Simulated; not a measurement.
Consider the formal exchange of groups at the Se–C bond: `CC([SeH])=C=N` + `N=C(O)[SiH3]` → `N=C(O)[SiH2][SeH]` + `CC=C=N`.

Calculated with an electronic-structure code (gas phase, PBE0-D4/def2-TZVP geometries, no zero-point term in ΔE). CBS: MP2 limit from def2 TZ/QZ plus the TZ coupled-cluster correction, frozen cores. DFT in def2-TZVPP. B3LYP here is the variant with VWN-RPA as its local correlation; programs differ in this. For Se outer-core shells are correlated without core-valence functions, which leaves a few kJ/mol of doubt a bond. Scalar relativity is left out up to krypton. One conformer a species, not always the lowest.

(1) Is it downhill or uphill in electronic energy at CCSD(T)/CBS, and by how much? (Estimate.)

(2) What do these levels give: r2SCAN-D4, PBE0-D4, B3LYP-D4, ωB97X-V, r2SCAN, B3LYP, HF/def2-TZVPP, SCS-MP2/def2-TZVPP, CCSD/def2-TZVPP, HF/def2-QZVPP, SCS-MP2/def2-QZVPP, MP2/CBS(def2)? (Best estimate.)

Largest T1 diagnostic among the species: 0.014.

## Answers

(1) Computed: Downhill: ΔE = -0.90 eV.

(2) The program gave: r2SCAN-D4 -0.90, PBE0-D4 -0.90, B3LYP-D4 -0.86, ωB97X-V -0.87, r2SCAN -0.90, B3LYP -0.88, HF/def2-TZVPP -0.95, SCS-MP2/def2-TZVPP -0.81, CCSD/def2-TZVPP -0.86, HF/def2-QZVPP -0.95, SCS-MP2/def2-QZVPP -0.84, MP2/CBS(def2) -0.88 eV.

In def2-TZVPP, CCSD(T) changes the Hartree–Fock value by +0.12 eV (the triples alone add +0.03 eV) and MP2 changes it by +0.14 eV. From PBE to PBE0 (25 % exact exchange), in def2-TZVPP and without D4, ΔE moves by −0.05 eV.

Wall-clock times of runs on species here (9 to 10 atoms): PBE0-D4/def2-TZVPP single point (4 runs), 2 to 4.3 s each on 2 to 4 threads; PBE0-D4/def2-TZVP vibrational analysis (2 runs), 68 s to 1.7 min each on 2 threads. They ran on Arm Neoverse V1 or Intel Xeon 6975P-C. The hosts were shared, so the times are rough. The program was a development build.
